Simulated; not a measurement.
Calculated with an electronic-structure code (gas phase, PBE0-D4/def2-TZVP geometries, no zero-point term in ΔE). CBS: MP2 limit from def2 TZ/QZ plus the TZ coupled-cluster correction, frozen cores. DFT in def2-TZVPP. For Ge, Se outer-core shells are correlated without core-valence functions, which leaves a few kJ/mol of doubt a bond. Scalar relativity is left out up to krypton. Each species was taken in one conformer, which may not be the lowest.

`[SH][Al]([SH])[Cl]` + `[CH3][GeH]([OH])[SeH]` → `[CH3][Al]([SH])[Cl]` + `[OH][GeH]([SH])[SeH]`  (redistribution)

| level | ΔE (kJ/mol) |
| --- | --- |
| ωB97X-V | 48.9 |
| B2PLYP | 48.5 |

(1) What does CCSD(T)/CBS give? (An estimate is asked.)

Largest T1 diagnostic among the species: 0.011.

Answers

(1) The calculation gave: +52.6 kJ/mol. The listed levels differ from it by -3.7, -4.1 kJ/mol.

From PBE to PBE0 (25 % exact exchange), in def2-TZVPP and without D4, ΔE moves by +3.9 kJ/mol.

CCSD(T)/CBS has its own doubt, a few kJ/mol and more with outer-core shells, so smaller differences from it don't rank the levels.

Wall times of runs on species here (6 to 10 atoms): PBE0-D4/def2-TZVPP single point (4 runs), 3.6 to 4.4 s each; PBE0-D4/def2-TZVP vibrational analysis (3 runs), 1.8 to 2.9 min each. They ran on 2 to 4 threads of Arm Neoverse V2 (where recorded). Some hosts were shared, and the program was a development build.
